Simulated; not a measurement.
Relaxation of C9H16B, a doped cluster cut from the lattice of diamond (B on a surface site) with UKS PBE-D4/def2-SVP.

```sh
$ dft run in.yaml --threads 2 --pin off --events-out ev --progress --plain --max-ram 32768MiB --backend cuda --devices 0, --max-vram 18GiB
```

```yaml
crystal:
  periodic: [false, false, false]
  atoms:
    - {symbol: C, position_ang: [-0.897430, 0.863370, -0.889000]}
    - {symbol: B, position_ang: [0.995610, -0.899190, -0.980570]}
    - {symbol: C, position_ang: [-0.887780, -0.879340, 0.888220]}
    - {symbol: C, position_ang: [0.883010, 0.873340, 0.899060]}
    - {symbol: C, position_ang: [-1.780440, 0.002070, 0.014590]}
    - {symbol: C, position_ang: [-0.035860, -1.776030, 0.030200]}
    - {symbol: C, position_ang: [-0.090800, -0.010570, -1.835970]}
    - {symbol: C, position_ang: [0.018300, 1.732900, -0.025620]}
    - {symbol: C, position_ang: [1.837970, 0.005150, 0.093710]}
    - {symbol: C, position_ang: [-0.013060, 0.001380, 1.779770]}
    - {symbol: H, position_ang: [-1.552650, 1.516660, -1.484010]}
    - {symbol: H, position_ang: [1.715050, -1.520920, -1.694880]}
    - {symbol: H, position_ang: [-1.532370, -1.495200, 1.532690]}
    - {symbol: H, position_ang: [1.466990, 1.533970, 1.556500]}
    - {symbol: H, position_ang: [-2.441680, -0.617140, -0.595480]}
    - {symbol: H, position_ang: [-2.402160, 0.640110, 0.647650]}
    - {symbol: H, position_ang: [-0.648480, -2.398330, -0.619760]}
    - {symbol: H, position_ang: [0.612420, -2.407440, 0.635340]}
    - {symbol: H, position_ang: [-0.763910, -0.598930, -2.459710]}
    - {symbol: H, position_ang: [0.508950, 0.607050, -2.509140]}
    - {symbol: H, position_ang: [0.661780, 2.338380, -0.668020]}
    - {symbol: H, position_ang: [-0.589470, 2.416520, 0.574970]}
    - {symbol: H, position_ang: [2.503980, 0.632600, -0.504630]}
    - {symbol: H, position_ang: [2.471910, -0.569170, 0.770260]}
    - {symbol: H, position_ang: [-0.644790, 0.629610, 2.412980]}
    - {symbol: H, position_ang: [0.604890, -0.620840, 2.430850]}
basis:
  gaussian: {orbitals: def2-SVP}
magnetization: {spin_polarized: true, initial_magnetization: 1}
hamiltonian: {xc: pbe, dispersion: d4}
scf: {lower_state_search: "off"}
output: {orbitals: {seedname: orbitals}}
relax: {f_tol: 0.03, max_steps: 70}
```

It took 49 s on 2 threads of AMD EPYC 7R13 on a shared host and a share (18 GiB) of an NVIDIA H100 80GB HBM3, peak host memory 0.88 GiB.

Positions (Å) and forces (eV/Å) at steps 1, 2, 3, 4, 5, 6, 7, 8, 9, 10 of 10:

```xyz
26
step=1 energy=-10248.1818 eV
C    -0.897    0.863   -0.889    0.168   -0.108    0.152
B     0.996   -0.899   -0.981    0.147    0.706    0.007
C    -0.888   -0.879    0.888    0.278    0.117   -0.266
C     0.883    0.873    0.899   -0.115   -0.094   -0.135
C    -1.780    0.002    0.015    0.248    0.026   -0.052
C    -0.036   -1.776    0.030   -0.751    0.331    0.657
C    -0.091   -0.011   -1.836   -0.440   -0.170    0.450
C     0.018    1.733   -0.026   -0.033   -0.359    0.044
C     1.838    0.005    0.094   -0.486   -0.196    0.345
C    -0.013    0.001    1.780    0.034    0.030   -0.265
H    -1.553    1.517   -1.484   -0.350    0.274   -0.288
H     1.715   -1.521   -1.695    0.631   -0.418   -0.659
H    -1.532   -1.495    1.533   -0.338   -0.318    0.331
H     1.467    1.534    1.556    0.280    0.277    0.340
H    -2.442   -0.617   -0.595   -0.437   -0.324   -0.312
H    -2.402    0.640    0.648   -0.406    0.304    0.333
H    -0.648   -2.398   -0.620   -0.301   -0.351   -0.613
H     0.612   -2.407    0.635    0.647   -0.344    0.300
H    -0.764   -0.599   -2.460   -0.344   -0.373   -0.456
H     0.509    0.607   -2.509    0.611    0.257   -0.456
H     0.662    2.338   -0.668    0.336    0.423   -0.337
H    -0.589    2.417    0.575   -0.293    0.427    0.284
H     2.504    0.633   -0.505    0.468    0.260   -0.582
H     2.472   -0.569    0.770    0.460   -0.361    0.340
H    -0.645    0.630    2.413   -0.334    0.303    0.402
H     0.605   -0.621    2.431    0.319   -0.317    0.438
26
step=2 energy=-10248.3627 eV
C    -0.909    0.864   -0.891   -0.039    0.012   -0.064
B     1.012   -0.886   -0.995    0.199    0.313   -0.066
C    -0.898   -0.873    0.898    0.069   -0.069   -0.060
C     0.889    0.874    0.911    0.055    0.024    0.051
C    -1.803    0.007    0.019    0.145    0.014   -0.023
C    -0.043   -1.767    0.034   -0.382   -0.220    0.333
C    -0.112   -0.025   -1.847   -0.058    0.043    0.216
C     0.019    1.735   -0.025    0.023   -0.096   -0.014
C     1.851   -0.009    0.113   -0.240    0.007   -0.041
C    -0.019    0.008    1.800    0.031    0.004   -0.146
H    -1.574    1.522   -1.492   -0.081    0.110   -0.067
H     1.757   -1.492   -1.745    0.140   -0.191   -0.153
H    -1.548   -1.500    1.548   -0.083   -0.120    0.082
H     1.478    1.539    1.577    0.061    0.109    0.077
H    -2.477   -0.621   -0.592   -0.125   -0.101   -0.077
H    -2.436    0.650    0.658   -0.114    0.093    0.089
H    -0.637   -2.391   -0.657   -0.057   -0.083   -0.112
H     0.655   -2.392    0.621    0.130   -0.072    0.045
H    -0.782   -0.627   -2.485   -0.056   -0.113   -0.103
H     0.529    0.572   -2.528    0.140    0.099   -0.122
H     0.668    2.351   -0.674    0.098    0.126   -0.104
H    -0.590    2.436    0.577   -0.081    0.118    0.079
H     2.531    0.598   -0.521    0.135    0.111   -0.116
H     2.498   -0.599    0.787    0.106   -0.114    0.058
H    -0.657    0.644    2.440   -0.091    0.096    0.111
H     0.598   -0.620    2.469    0.073   -0.100    0.129
26
step=3 energy=-10248.3923 eV
C    -0.914    0.874   -0.893    0.051   -0.027   -0.074
B     1.016   -0.888   -0.996    0.359    0.299   -0.207
C    -0.904   -0.883    0.903    0.101    0.055   -0.091
C     0.892    0.883    0.915    0.079    0.001   -0.015
C    -1.804    0.005    0.019   -0.060   -0.004    0.003
C    -0.058   -1.794    0.046   -0.262   -0.191    0.201
C    -0.107   -0.016   -1.844   -0.081   -0.059    0.092
C     0.020    1.746   -0.025   -0.025    0.044    0.025
C     1.851    0.000    0.106   -0.127   -0.102   -0.052
C    -0.018    0.006    1.800    0.001   -0.006    0.046
H    -1.581    1.537   -1.495    0.005   -0.016    0.039
H     1.761   -1.517   -1.751   -0.074   -0.070    0.067
H    -1.559   -1.509    1.559    0.005    0.006   -0.011
H     1.482    1.554    1.584   -0.045   -0.014   -0.008
H    -2.486   -0.624   -0.594    0.015    0.016    0.004
H    -2.445    0.649    0.661    0.014   -0.019   -0.010
H    -0.649   -2.419   -0.656    0.043    0.042    0.016
H     0.658   -2.415    0.627    0.001    0.051   -0.060
H    -0.767   -0.625   -2.498    0.015    0.024    0.003
H     0.553    0.581   -2.521   -0.001   -0.021    0.034
H     0.670    2.369   -0.678   -0.017   -0.021    0.017
H    -0.591    2.453    0.579    0.009   -0.008   -0.010
H     2.530    0.611   -0.540   -0.015   -0.004    0.031
H     2.511   -0.597    0.770    0.005    0.025   -0.011
H    -0.660    0.644    2.445    0.008   -0.018   -0.012
H     0.599   -0.624    2.478   -0.005    0.017   -0.016
26
step=4 energy=-10248.4089 eV
C    -0.914    0.874   -0.893    0.025    0.067   -0.114
B     1.036   -0.856   -1.003    0.172   -0.224   -0.354
C    -0.905   -0.882    0.903    0.110    0.133   -0.109
C     0.893    0.883    0.913    0.098    0.095    0.010
C    -1.806    0.005    0.018   -0.057   -0.016    0.019
C    -0.067   -1.798    0.051   -0.291   -0.322    0.183
C    -0.099   -0.020   -1.834   -0.206    0.095    0.125
C     0.016    1.750   -0.022   -0.006    0.007    0.009
C     1.842   -0.003    0.093    0.019    0.200    0.223
C    -0.016    0.006    1.800   -0.015   -0.012    0.033
H    -1.580    1.535   -1.498    0.016   -0.019    0.063
H     1.747   -1.539   -1.736   -0.012   -0.129    0.041
H    -1.561   -1.508    1.560    0.024   -0.011   -0.034
H     1.485    1.553    1.581   -0.063   -0.021   -0.026
H    -2.488   -0.625   -0.595    0.032    0.019    0.016
H    -2.448    0.649    0.660    0.032   -0.025   -0.029
H    -0.651   -2.420   -0.660    0.068    0.064    0.030
H     0.663   -2.412    0.622    0.003    0.070   -0.092
H    -0.752   -0.630   -2.494    0.060    0.021    0.025
H     0.569    0.579   -2.504   -0.037    0.009   -0.002
H     0.665    2.377   -0.674   -0.031   -0.030    0.030
H    -0.596    2.455    0.584    0.015   -0.030   -0.015
H     2.520    0.612   -0.552    0.030    0.036    0.088
H     2.506   -0.602    0.754    0.001    0.028   -0.058
H    -0.658    0.644    2.447    0.029   -0.026   -0.029
H     0.601   -0.625    2.479   -0.016    0.019   -0.034
26
step=5 energy=-10248.4335 eV
C    -0.915    0.882   -0.895    0.005    0.092   -0.032
B     1.075   -0.834   -1.026   -0.275   -0.534   -0.203
C    -0.901   -0.879    0.896   -0.011    0.133   -0.027
C     0.898    0.895    0.913   -0.054    0.063   -0.034
C    -1.808    0.009    0.014   -0.010   -0.029    0.046
C    -0.094   -1.827    0.055   -0.068   -0.316    0.081
C    -0.095   -0.023   -1.819    0.083    0.137    0.019
C     0.009    1.761   -0.015    0.031   -0.025   -0.023
C     1.840    0.009    0.082    0.281    0.342    0.114
C    -0.007    0.004    1.794   -0.029   -0.018    0.003
H    -1.583    1.544   -1.497    0.057   -0.035    0.051
H     1.727   -1.637   -1.705   -0.066    0.108    0.143
H    -1.562   -1.501    1.556    0.041   -0.006   -0.042
H     1.480    1.568    1.587   -0.037   -0.044   -0.062
H    -2.490   -0.621   -0.600    0.062    0.031    0.036
H    -2.451    0.649    0.659    0.054   -0.041   -0.042
H    -0.670   -2.436   -0.670    0.051    0.069    0.072
H     0.666   -2.426    0.601   -0.062    0.075   -0.082
H    -0.739   -0.635   -2.487    0.078    0.018    0.059
H     0.577    0.578   -2.487   -0.112    0.055   -0.048
H     0.652    2.398   -0.664   -0.046   -0.046    0.045
H    -0.609    2.459    0.595    0.025   -0.060   -0.027
H     2.522    0.642   -0.545    0.030    0.043    0.149
H     2.516   -0.585    0.739   -0.040    0.010   -0.082
H    -0.650    0.636    2.449    0.043   -0.049   -0.051
H     0.612   -0.630    2.469   -0.030    0.027   -0.065
26
step=6 energy=-10248.4510 eV
C    -0.910    0.883   -0.896   -0.007    0.077   -0.005
B     1.069   -0.848   -1.029    0.073   -0.125   -0.031
C    -0.902   -0.878    0.894    0.029    0.061   -0.049
C     0.898    0.898    0.910   -0.033    0.050   -0.008
C    -1.804    0.010    0.011    0.025   -0.028    0.034
C    -0.109   -1.847    0.064   -0.002   -0.094    0.059
C    -0.090   -0.018   -1.820    0.089    0.009    0.056
C     0.007    1.762   -0.014    0.024   -0.050   -0.018
C     1.851    0.024    0.081   -0.007    0.004   -0.151
C    -0.002    0.001    1.788   -0.026   -0.015   -0.025
H    -1.579    1.545   -1.494    0.016   -0.005    0.004
H     1.730   -1.656   -1.701   -0.156    0.131    0.192
H    -1.566   -1.490    1.557    0.001   -0.031   -0.001
H     1.473    1.572    1.585   -0.005   -0.003   -0.011
H    -2.483   -0.620   -0.605    0.018    0.001    0.010
H    -2.447    0.649    0.654    0.013   -0.007   -0.010
H    -0.691   -2.451   -0.657    0.014    0.025   -0.001
H     0.651   -2.443    0.606   -0.004    0.040   -0.042
H    -0.734   -0.631   -2.485    0.004   -0.008    0.004
H     0.568    0.590   -2.494   -0.039    0.028   -0.027
H     0.647    2.403   -0.659   -0.012   -0.006    0.012
H    -0.614    2.452    0.598    0.003   -0.018   -0.005
H     2.533    0.669   -0.531   -0.007    0.002    0.060
H     2.526   -0.569    0.736   -0.015   -0.024   -0.012
H    -0.641    0.628    2.448    0.012   -0.013   -0.011
H     0.621   -0.635    2.454   -0.007   -0.001   -0.023
26
step=7 energy=-10248.4582 eV
C    -0.908    0.890   -0.898   -0.013    0.049    0.039
B     1.070   -0.838   -1.027    0.014   -0.168   -0.046
C    -0.900   -0.877    0.888    0.010    0.017   -0.017
C     0.898    0.904    0.904   -0.052    0.036    0.013
C    -1.800    0.010    0.006    0.032   -0.024    0.011
C    -0.122   -1.865    0.071    0.059    0.004    0.020
C    -0.082   -0.012   -1.815    0.115   -0.011   -0.053
C     0.004    1.768   -0.013    0.007   -0.050   -0.005
C     1.851    0.034    0.070    0.071    0.012   -0.076
C     0.004   -0.002    1.779   -0.009   -0.011   -0.026
H    -1.576    1.550   -1.495   -0.006    0.010   -0.014
H     1.701   -1.704   -1.652   -0.108    0.157    0.110
H    -1.565   -1.486    1.554   -0.019   -0.021    0.019
H     1.470    1.576    1.581    0.017    0.015    0.011
H    -2.474   -0.620   -0.611   -0.012   -0.009   -0.010
H    -2.444    0.646    0.649   -0.014    0.009    0.011
H    -0.699   -2.462   -0.656   -0.013   -0.012   -0.015
H     0.654   -2.450    0.600   -0.017    0.000    0.005
H    -0.724   -0.629   -2.475   -0.024   -0.020   -0.019
H     0.563    0.603   -2.495   -0.033    0.023   -0.023
H     0.639    2.417   -0.653    0.007    0.016   -0.007
H    -0.622    2.448    0.604   -0.006    0.012    0.010
H     2.539    0.689   -0.523   -0.015   -0.009    0.023
H     2.522   -0.565    0.723    0.004   -0.025    0.019
H    -0.632    0.617    2.447   -0.004    0.007    0.012
H     0.632   -0.643    2.434    0.010   -0.009    0.007
26
step=8 energy=-10248.3407 eV rejected
C    -0.908    0.895   -0.895    0.343   -0.152   -0.058
B     1.025   -0.923   -0.971    0.874    1.135   -0.007
C    -0.906   -0.876    0.894    0.463    0.009   -0.269
C     0.894    0.908    0.904    0.172    0.002   -0.132
C    -1.796    0.005    0.002   -0.198    0.051   -0.003
C    -0.095   -1.840    0.057   -0.823   -0.164    0.023
C    -0.059    0.018   -1.816   -0.773   -0.558    0.073
C    -0.005    1.769   -0.003   -0.069    0.246    0.037
C     1.842    0.058    0.042   -0.190   -0.824   -0.022
C     0.007   -0.005    1.778   -0.036    0.017    0.040
H    -1.573    1.552   -1.500   -0.060    0.005    0.002
H     1.688   -1.721   -1.631   -0.017   -0.074    0.056
H    -1.570   -1.485    1.558   -0.027   -0.056   -0.020
H     1.478    1.575    1.577   -0.048    0.027    0.018
H    -2.459   -0.625   -0.629   -0.017   -0.018    0.034
H    -2.449    0.638    0.640   -0.023    0.012   -0.033
H    -0.703   -2.460   -0.630   -0.016    0.016   -0.015
H     0.609   -2.474    0.628    0.250    0.085   -0.032
H    -0.676   -0.621   -2.482   -0.154    0.125   -0.040
H     0.612    0.623   -2.471    0.199   -0.072    0.129
H     0.622    2.434   -0.637    0.001   -0.015    0.018
H    -0.636    2.441    0.621   -0.007   -0.007   -0.017
H     2.504    0.705   -0.578    0.048    0.036   -0.002
H     2.526   -0.556    0.670    0.130    0.163    0.149
H    -0.622    0.611    2.456    0.013    0.022    0.044
H     0.648   -0.648    2.418   -0.035   -0.010    0.027
26
step=9 energy=-10248.4602 eV
C    -0.908    0.891   -0.899   -0.019    0.028    0.003
B     1.064   -0.839   -1.020    0.015   -0.060   -0.092
C    -0.898   -0.877    0.887    0.020    0.017   -0.019
C     0.899    0.905    0.903   -0.006    0.026    0.020
C    -1.798    0.009    0.005    0.011   -0.007    0.005
C    -0.118   -1.864    0.070    0.009   -0.002    0.018
C    -0.082   -0.010   -1.819    0.080   -0.029    0.024
C     0.005    1.768   -0.014    0.001   -0.024    0.000
C     1.852    0.034    0.070   -0.005    0.009   -0.008
C     0.005   -0.002    1.778   -0.004   -0.006   -0.006
H    -1.576    1.551   -1.496   -0.011    0.013   -0.001
H     1.693   -1.700   -1.639   -0.038    0.039    0.029
H    -1.563   -1.488    1.552   -0.012   -0.016    0.012
H     1.471    1.577    1.580    0.004    0.014    0.011
H    -2.471   -0.621   -0.614   -0.013   -0.007   -0.010
H    -2.443    0.644    0.647   -0.013    0.008    0.010
H    -0.697   -2.462   -0.655   -0.004   -0.008   -0.012
H     0.654   -2.450    0.603   -0.002   -0.006    0.006
H    -0.727   -0.629   -2.475   -0.011   -0.012   -0.010
H     0.557    0.607   -2.503   -0.008    0.009   -0.009
H     0.639    2.419   -0.653    0.009    0.013   -0.009
H    -0.622    2.447    0.605   -0.005    0.014    0.008
H     2.543    0.687   -0.519   -0.002    0.000   -0.004
H     2.518   -0.569    0.725    0.004   -0.012    0.010
H    -0.630    0.616    2.447   -0.007    0.008    0.011
H     0.634   -0.644    2.431    0.008   -0.007    0.012
26
step=10 energy=-10248.4609 eV
C    -0.907    0.892   -0.899   -0.019    0.011    0.003
B     1.064   -0.837   -1.025   -0.001   -0.002   -0.004
C    -0.896   -0.877    0.886   -0.006    0.008   -0.002
C     0.899    0.907    0.905   -0.005   -0.010   -0.009
C    -1.796    0.009    0.004    0.005    0.000   -0.001
C    -0.118   -1.867    0.072    0.014   -0.011    0.026
C    -0.080   -0.010   -1.819    0.024    0.012   -0.013
C     0.005    1.769   -0.013   -0.003   -0.004    0.002
C     1.851    0.034    0.070    0.000   -0.005    0.015
C     0.006   -0.002    1.778    0.001    0.000    0.004
H    -1.576    1.553   -1.496    0.003    0.001    0.002
H     1.685   -1.704   -1.637    0.009   -0.006   -0.005
H    -1.562   -1.488    1.552    0.001   -0.002    0.003
H     1.471    1.580    1.582    0.002   -0.002   -0.001
H    -2.469   -0.622   -0.615   -0.002    0.000   -0.002
H    -2.443    0.643    0.647   -0.002    0.001    0.002
H    -0.696   -2.465   -0.655    0.003    0.001   -0.004
H     0.654   -2.453    0.605   -0.008   -0.004    0.005
H    -0.727   -0.630   -2.474    0.000    0.001   -0.004
H     0.554    0.609   -2.507   -0.013    0.006   -0.007
H     0.639    2.421   -0.652    0.002    0.002   -0.002
H    -0.623    2.448    0.605   -0.002    0.005    0.000
H     2.544    0.688   -0.517   -0.001    0.000   -0.010
H     2.514   -0.571    0.726   -0.002   -0.001   -0.002
H    -0.630    0.615    2.449   -0.004    0.000    0.001
H     0.636   -0.644    2.431    0.002    0.001    0.003
```

The relaxation made no stability test and no search for a lower SCF solution.
